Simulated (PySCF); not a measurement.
An unknown shows these calculated signals:

1H NMR (400 MHz, computed): δ 4.84 (m, 1H), 4.74 (s, 3H), 3.24 (m, 1H), 2.72 (m, 2H), 2.45 (m, 2H), 0.47 (br s, 1H).

13C{1H} NMR (computed): δ 83.0 (CH), 41.6 (CH), 40.9 (CH2).

How the numbers were obtained: NMR shieldings at PBE0/pcSseg-1/GIAO, coordinates at the GFN2-xTB level, in PySCF 2.14 (isolated molecule, non-relativistic, a single conformation, one averaged value for each set of equivalent atoms).

Shifts are taken against calculated references (same method and geometry level): 1H (σref 31.72) and 13C (σref 186.93) vs TMS.

Which of these does the molecule contain: an aldehyde, an NH or NH2 group, an S-methyl group, a nitrile, a Si–H bond?

Answers


- An aldehyde: no.
- An NH or NH2 group: yes (δH 0.47 (br s)).
- An S-methyl group: no.
- A nitrile: no.
- A Si–H bond: yes (δH 4.74 (s)).

The data belong to SMILES [C@H]1(N[SiH3])C[C@@H](F)C1, C4H10FNSi; they needn't prove each group on their own.

Carbon signals by region: 1 at 50–100 ppm, 2 below 50 ppm.

OH/NH shifts are gas-phase values; hydrogen bonding in solution moves them, usually downfield. Splittings by 19F in the carbon and heteronuclear signals aren't shown, as no couplings were computed. Shifts are as computed. Against solution values, carbons near 30 ppm lie about +3 ppm off and those near 130 ppm about +5 ppm. Of 1211 compounds with measured shifts, 218 miss one by over three times the rms of a fit or turn the order of signals round; such compounds aren't used in these exercises. Multiplicities follow the n + 1 count of equivalent neighbours, as no J values were calculated; m marks all less simple cases, F and P coupling included.

Time and hardware: the PBE0/pcSseg-1 NMR shielding run behind this (17 atoms in its input) took 28 s of wall time on one thread of Arm Neoverse V2, with a peak memory of 0.81 GiB. The host was shared with other jobs, which can slow a run.
